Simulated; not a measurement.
Reactions of C2H7FSi2 (`FC1([SiH3])C[SiH2]1`).

Computed with an electronic-structure code on PBE0-D4/def2-TZVP structures; ΔE is electronic, products minus reactants. CBS: MP2 limit from def2 TZ/QZ plus the TZ coupled-cluster correction, frozen cores. This one scheme is used for every species. Double bonds are as drawn, so ΔE can hold a change between cis and trans. Functionals use def2-TZVPP. For Sc outer-core shells are correlated without core-valence functions, which leaves a few kJ/mol of doubt a bond. Scalar relativity is left out up to krypton. Each species was taken in one conformer, which may not be the lowest.

```json
{"reaction": "`FC1([SiH3])C[SiH2]1` + `CO[SiH](N)F` → `CO[Si](N)(F)[SiH3]` + `FC1C[SiH2]1`", "CCSD(T)/CBS(def2) (kJ/mol)": "9"}
{"reaction": "`FC1([SiH3])C[SiH2]1` + CH₃OH → `CO[SiH3]` + `FC1C[SiH2]1`", "CCSD(T)/CBS(def2) (kJ/mol)": "-87"}
{"reaction": "`FC1([SiH3])C[SiH2]1` + `[OH][Sc]([F])[Cl]` → `[F][Sc]([Cl])[O][SiH3]` + `FC1C[SiH2]1`", "CCSD(T)/CBS(def2) (kJ/mol)": "?"}
{"reaction": "`FC1([SiH3])C[SiH2]1` + `C/C=C\\F` → `C/C([SiH3])=C\\F` + `FC1C[SiH2]1`", "CCSD(T)/CBS(def2) (kJ/mol)": "-5"}
{"reaction": "`FC1([SiH3])C[SiH2]1` → `FC1C[SiH2]1` + `[SiH2]`", "CCSD(T)/CBS(def2) (kJ/mol)": "235"}
{"reaction": "`FC1([SiH3])C[SiH2]1` + `CCCO` → `CC([SiH3])CO` + `FC1C[SiH2]1`", "CCSD(T)/CBS(def2) (kJ/mol)": "10"}
{"reaction": "`FC1([SiH3])C[SiH2]1` + HCl → `[SiH3]C1(Cl)C[SiH2]1` + H–F", "CCSD(T)/CBS(def2) (kJ/mol)": "?"}
{"reaction": "`FC1([SiH3])C[SiH2]1` + `OC(F)F` → `FC(F)O[SiH3]` + `FC1C[SiH2]1`", "CCSD(T)/CBS(def2) (kJ/mol)": "-80"}
{"reaction": "`FC1([SiH3])C[SiH2]1` + CH₄ → `CC1([SiH3])C[SiH2]1` + H–F", "CCSD(T)/CBS(def2) (kJ/mol)": "-72"}
{"reaction": "`FC1([SiH3])C[SiH2]1` + H₂ → `FC1C[SiH2]1` + SiH₄", "CCSD(T)/CBS(def2) (kJ/mol)": "?"}
```

Question: Fill in the missing values. (Estimate.)

Answer: The calculation gave: `FC1([SiH3])C[SiH2]1` + `[OH][Sc]([F])[Cl]` → `[F][Sc]([Cl])[O][SiH3]` + `FC1C[SiH2]1`: -111.0 kJ/mol; `FC1([SiH3])C[SiH2]1` + HCl → `[SiH3]C1(Cl)C[SiH2]1` + H–F: -51.5 kJ/mol; `FC1([SiH3])C[SiH2]1` + H₂ → `FC1C[SiH2]1` + SiH₄: -20.5 kJ/mol.

Largest T1 diagnostic: 0.016, for `[OH][Sc]([F])[Cl]`.

Wall times of runs on species here (2 to 15 atoms): PBE0-D4/def2-TZVPP single point (22 runs), 0.05 to 5.5 s each on 2 to 4 threads, plus one NVIDIA H100 GPU for one of the runs; PBE0-D4/def2-TZVP vibrational analysis (16 runs), 0.15 s to 3.5 min each on 2 to 4 threads, plus one NVIDIA H100 GPU for one of the runs. They ran on various AMD EPYC, Arm Neoverse and Intel Xeon processors (where recorded). Some hosts and some GPUs were shared, and the program was a development build.
